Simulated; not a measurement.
Cost and result for the atomization energy of CH6AlGaO (`[OH][GaH][CH2][AlH2]`) (10 atoms, 9 bonds).

```xyz
10

O    -2.298    0.722    0.715
Ga   -1.139    0.741   -0.654
C     0.290   -0.599   -0.657
Al    1.696   -0.288    0.641
H    -2.147    0.024    1.355
H    -1.405    1.884   -1.678
H     0.696   -0.640   -1.672
H    -0.196   -1.552   -0.417
H     1.515   -0.836    2.121
H     2.989    0.544    0.246
```

The species carries charge 0 and has multiplicity 1. Correlated methods include outer-core shells of Ga, which these sets cover unevenly. Scalar relativity is left out up to krypton. The structure was optimised at the PBE0-D4/def2-TZVP level. It is one conformer, not always the lowest. Program: an electronic-structure code. All runs use 4 threads of an Arm Neoverse N1 on a shared host. Times are those of one run each, without the atoms' runs, and a repeat can differ threefold. Electronic energies, without spin–orbit coupling; frozen cores. CCSD(T)/CBS adds CCSD(T) − MP2 in def2-TZVPP to the MP2 limit, and its time is that of the two runs behind it. T1 = 0.014. With those shells the extrapolation isn't a true limit. B3LYP takes the VWN-RPA correlation (the form of Gaussian; ORCA's B3LYP/G).

CCSD(T)/CBS is a level of theory with its own doubt, some kJ/mol a heavy atom from the limit and from the frozen cores, so smaller differences don't rank the functionals.

```csv
level,functions,wall time
PBE-D4/def2-TZVPP (with forces),236,4.5 s
PBE0-D4/def2-TZVPP,236,5 s
B3LYP-D4/def2-TZVPP (with forces),236,7.5 s
r2SCAN-D4/def2-TZVPP (with forces),236,8 s
B2PLYP/def2-TZVPP,236,8.5 s
ωB97X-V/def2-TZVPP,236,13 s
ωB97M-V/def2-TZVPP (with forces),236,19 s
MP2/def2-QZVPP,453,32 s
CCSD(T)/def2-TZVPP,236,3.2 min
CCSD(T)/CBS(def2),–,3.8 min
```

(1) What atomization energy does each give, and how far from CCSD(T)/CBS? (Best estimate.)

Results:

(1) The program gave:
```
                             level  atomization (kcal/mol)  difference from CCSD(T)/CBS  per bond
   PBE-D4/def2-TZVPP (with forces)                   742.4                         -4.4      -0.5
                PBE0-D4/def2-TZVPP                   733.3                        -13.5      -1.5
 B3LYP-D4/def2-TZVPP (with forces)                   735.8                        -11.0      -1.2
r2SCAN-D4/def2-TZVPP (with forces)                   744.6                         -2.2      -0.2
                 B2PLYP/def2-TZVPP                   731.8                        -15.0      -1.7
                ωB97X-V/def2-TZVPP                   744.6                         -2.2      -0.2
  ωB97M-V/def2-TZVPP (with forces)                   741.2                         -5.6      -0.6
                    MP2/def2-QZVPP                   748.6                          1.8       0.2
                CCSD(T)/def2-TZVPP                   729.5                        -17.3      -1.9
                 CCSD(T)/CBS(def2)                   746.8                          0.0       0.0
```

From PBE to PBE0 (25 % exact exchange), in def2-TZVPP and without D4, the atomization energy moves by −8.4 kcal/mol: exact exchange takes away binding that semilocal exchange gives to molecules. The D4 term adds +7.4 kcal/mol with B3LYP and +3.9 kcal/mol with PBE0; it sums over pairs of atoms, weighted by their polarisabilities, and B3LYP, whose exchange is more repulsive, gets the larger term. In def2-TZVPP, CCSD(T) changes the Hartree–Fock value by +188.7 kcal/mol (the triples alone add +9.9 kcal/mol) and MP2 changes it by +197.5 kcal/mol; breaking electron pairs costs correlation energy, which Hartree–Fock lacks.
